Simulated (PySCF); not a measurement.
## Adiabatic ionisation energy: calculation against experiment

These are calculated values, ωB97X-D3(BJ)/ma-def2-TZVP in PySCF (grid level 2) at geometries from PBE0-D3(BJ)/ma-def2-SVP. The prefix ma- adds one diffuse s and one diffuse p function on all atoms but H. ωB97X-D3(BJ) is ωB97X-V with D3(BJ) in place of VV10. Zero-point energies come from unscaled PBE0-D3(BJ)/ma-def2-SVP harmonic frequencies.

```tsv
molecule	computed / eV	measured / eV	difference
2-propanimine, CC(C)=N (C3H7N)	9.08	8.60	0.48
1,2,3-butatriene, C=C=C=C (C4H4)	8.90	9.15	-0.25
trifluoromethyl, F[C](F)F (CF3•, doublet)	9.13	9.21	-0.08
allyl chloride, C=CCCl (C3H5Cl)	9.93	10.05	-0.12
carbon disulfide, S=C=S (CS2)	10.08	10.07	0.01
2H-azirine, C1=NC1 (C2H3N)	10.02	10.10	-0.08
ethylene, C=C (C2H4)	10.29	10.51	-0.22
```

Measured values: NIST Chemistry WebBook, evaluated or the median of agreeing entries. Mean signed difference -0.04 eV, mean absolute 0.18 eV, over these rows.

2-propanimine: the gap is larger than usual, and may come from another state, site, conformer or species, from an onset or band maximum that doesn't mark the energy named, from the functional or basis, or from an outlying measurement.

Question: What do calculation and experiment give for diethylsilane, `CC[SiH2]CC` (C4H12Si)?

Answer: Computed 9.39 eV, measured 9.80 eV.

Timing: 8 timed runs behind this (inputs of 3 to 17 atoms) needed 65 s to 36 min of wall time each (median 4.8 min), on one thread of Arm Neoverse V1 or Arm Neoverse V2. The hosts were shared with other jobs, which can slow a run.
